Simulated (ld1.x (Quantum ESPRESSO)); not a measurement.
**How hard is this Fe (Z = 26) TM potential?**

iron, norm-conserving Troullier–Martins (Kleinman–Bylander form), made with ld1.x (Quantum ESPRESSO) 7.5 (PBE, scalar-relativistic). Core [Ne], reference 3s2 3p6 3d6 4s1.75 4p0 (charge +0.25). Waves: 3s (bound): rc 1.40 bohr; 3p (bound): rc 1.35 bohr; 3d (bound): rc 1.75 bohr. Local part: all-electron potential smoothed inside 1.50 bohr (lloc = -1). Core correction: none.

Occupied shells without a wave of their own: 4s. They enter only through the test configuration that unscreens the potential.

The pseudo-atom Hamiltonian at the reference potential is diagonalised in spherical Bessel functions j_l(qr) that vanish at 20 bohr, with q² up to the cutoff. All-electron valence levels (Ry): 3s -7.0558, 4s -0.5113, 3p -4.5590, 4p -0.1988, 3d -0.6964.

Task: How do the lowest levels (Ry) of each channel move with the cutoff, and are there ghosts?

Result:

| cutoff (Ry) | s #1 | s #2 | p #1 | p #2 | d #1 | f #1 | Σ f·Δε (mRy) |
| --- | --- | --- | --- | --- | --- | --- | --- |
| 8 | -6.4066 | -0.4345 | -1.6550 | -0.0887 | 0.0038 | 0.0733 | 23281.3 |
| 18 | -7.0299 | -0.5800 | -3.3195 | -0.1501 | -0.0017 | 0.0733 | 11760.3 |
| 40 | -7.0493 | -0.6365 | -4.4616 | -0.1923 | -0.3179 | 0.0733 | 2872.7 |
| 60 | -7.0553 | -0.6389 | -4.5549 | -0.1957 | -0.6556 | 0.0733 | 270.8 |
| 110 | -7.0558 | -0.6389 | -4.5587 | -0.1958 | -0.6961 | 0.0733 | 3.3 |
| 180 | -7.0558 | -0.6389 | -4.5590 | -0.1959 | -0.6964 | 0.0733 | 0.1 |
| 400 | -7.0558 | -0.6389 | -4.5590 | -0.1959 | -0.6964 | 0.0733 | 0.0 |

Result: no extra level below or beside the all-electron valence levels (s, p, d, f tested); 10 mRy is reached at 90 Ry and 1 mRy at 140 Ry.

The potential misses its own reference levels by up to 1.7 eV, so it is not fit for use. 1 of 7 tests not solved or not reliable.

Timing: the run behind this needed 2.2 s of wall time on one thread (processor not recorded).
